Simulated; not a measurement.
Results of a calculation; reference values are marked as such.
All-electron atom: Np V in [Xe] 4f14 5d10 5f(up 2.5, down 2.5) 6p6 6s(up 0, down 0) (fractional occupations, a model configuration). Code: a radial shooting solver on a logarithmic mesh with Libxc functionals. Model: scalar-relativistic Kohn-Sham, r2SCAN, spin-polarised, spherical densities, finite nucleus; meta-GGA in the generalised Kohn-Sham scheme; Fermi nuclear charge, rms radius 5.7436 fm.

Radial electron density D(r) = 4 pi r^2 rho(r):

```
   r/bohr * D(r) (the largest magnitude, 183, reaches the edge; | marks zero)
0.0007255 |    *
0.0008379 |     *
0.0009677 |      *
 0.001118 |       *
 0.001301 |         *
 0.001502 |           *
 0.001735 |             *
 0.002004 |               *
 0.002333 |                  *
 0.002694 |                     *
 0.003112 |                        *
 0.003594 |                           *
 0.004183 |                               *
 0.004831 |                                 *
  0.00558 |                                    *
 0.006444 |                                      *
 0.007502 |                                       *
 0.008664 |                                       *
  0.01001 |                                       *
  0.01156 |                                      *
  0.01345 |                                    *
  0.01554 |                                   *
  0.01794 |                                   *
  0.02072 |                                    *
  0.02412 |                                        *
  0.02786 |                                            *
  0.03217 |                                                 *
  0.03716 |                                                     *
  0.04326 |                                                      *
  0.04996 |                                                    *
  0.05769 |                                               *
  0.06663 |                                           *
  0.07757 |                                           *
  0.08958 |                                              *
   0.1035 |                                                  *
   0.1195 |                                                    *
   0.1391 |                                                *
   0.1606 |                                        *
   0.1855 |                                 *
   0.2142 |                                *
   0.2494 |                                   *
    0.288 |                                      *
   0.3327 |                                  *
   0.3842 |                          *
   0.4473 |                  *
   0.5165 |             *
   0.5965 |           *
   0.6889 |           *
    0.802 |         *
   0.9262 |       *
     1.07 |     *
    1.235 |   *
    1.438 |  *
    1.661 | *
    1.918 | *
    2.215 |*
    2.579 *
    2.978 *
     3.44 *
    3.972 *
    4.625 *
    5.341 *
```

D(r) has 4 maxima, at r = 0.00839, 0.0416, 0.117, 0.288 bohr, and minima at 0.0170, 0.0739, 0.206 bohr, inside which lie 1.83, 10.87, 30.17 electrons.

Run time: the calculation behind this needed 0.31 s on one thread (processor not recorded).
